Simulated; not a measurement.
`C[S][ZnH]` + CH₃NH₂ → `C[NH][ZnH]` + CH₃SH at 600 K and 1 bar (ligand exchange at a Zn–S bond).

Program: an electronic-structure code. Geometries: PBE0-D4/def2-TZVP. ΔE: electronic, gas phase. CCSD(T)/CBS adds triple-zeta CCSD(T) − MP2 to the extrapolated MP2 energy (def2 sets, frozen cores). This one scheme is used for every species. Scalar relativity is left out up to krypton.

| species | CCSD(T)/CBS energy (Eh) | H − E (kJ/mol) | S (J/(mol·K)) |
| --- | --- | --- | --- |
| `C[S][ZnH]` | -2216.62619 | 161.9 | 375.7 |
| CH₃NH₂ | -95.75281 | 199.3 | 283.8 |
| `C[NH][ZnH]` | -1874.12279 | 200.5 | 368.9 |
| CH₃SH | -438.22835 | 152.3 | 296.8 |

H − E and S are ideal-gas, rigid-rotor, harmonic terms from PBE0-D4/def2-TZVP. 1 Eh = 2625.50 kJ/mol, R = 8.31446 J/(mol·K).

By hand: ΔE, ΔH, ΔS and ΔG.

ΔE = (-1874.12279) + (-438.22835) − (-2216.62619) − (-95.75281) = 0.02786 Eh = 73.1 kJ/mol. Δ(H − E) = 200.5 + 152.3 − 161.9 − 199.3 = -8.4, so ΔH = 64.7 kJ/mol. ΔS = 368.9 + 296.8 − 375.7 − 283.8 = 6.2 J/(mol·K). ΔG = 64.7 − 600 × (6.2)/1000 = 61.0 kJ/mol.

By hand: the equilibrium constant, and the temperature at which ΔG would vanish if ΔH and ΔS stayed fixed.

log₁₀ K = −ΔG/(RT ln 10) = -5.3. ΔG = 0 at ΔH/ΔS = 10435 K, far beyond where these terms or the molecules hold.

The number of gas molecules stays the same, so ΔS is small and ΔH decides. A doubt of 5 kJ/mol in ΔE shifts log₁₀ K by 0.4 here. These are equilibria of isolated gas molecules and say nothing of rates. Largest T1 diagnostic: 0.015 (customary marks: 0.02 for closed shells, 0.045 for open ones).

Wall times of runs on species here (6 to 8 atoms): PBE0-D4/def2-TZVP relaxation (4 runs), 2.7 to 19 s each; PBE0-D4/def2-TZVP vibrational analysis (4 runs), 7.5 to 59 s each. They ran on 2 to 4 threads of various Arm Neoverse and Intel Xeon processors (where recorded). Some hosts were shared, and the program was a development build.
